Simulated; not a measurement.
The numbers below are computed, except where a source is named.
All-electron atom: Eu2+ in [Kr] 4d10 4f8 5s1 5p6 (not the ground configuration). Code: a radial shooting solver on a logarithmic mesh with Libxc functionals. Model: Dirac Kohn-Sham, PBE, spin-unpolarised, spherical densities, point nucleus; open shells are shared between the two j in proportion to 2j + 1.

Radial electron density D(r) = 4 pi r^2 rho(r):

r (bohr),D(r) (e/bohr)
0.002443,15.97
0.003232,23.76
0.004276,34.24
0.005658,47.32
0.007486,61.90
0.009905,75.45
0.01311,84.24
0.01734,85.24
0.02294,79.66
0.03036,75.54
0.04017,83.11
0.05315,101.2
0.07032,110.7
0.09304,97.45
0.1231,83.07
0.1629,92.20
0.2155,93.96
0.2852,61.06
0.3773,39.90
0.4992,47.15
0.6605,40.19
0.874,21.27
1.156,11.91
1.53,7.965
2.024,3.814
2.679,1.056
3.544,0.1673
4.689,0.01624

D(r) has 4 maxima, at r = 0.0155, 0.0687, 0.193, 0.532 bohr, and minima at 0.0301, 0.126, 0.380 bohr, inside which lie 2.02, 11.16, 29.29 electrons.

Cost: the calculation behind this took 0.24 s of wall time on one thread of Intel Xeon Platinum 8259CL. The host was shared, so the time is rough.
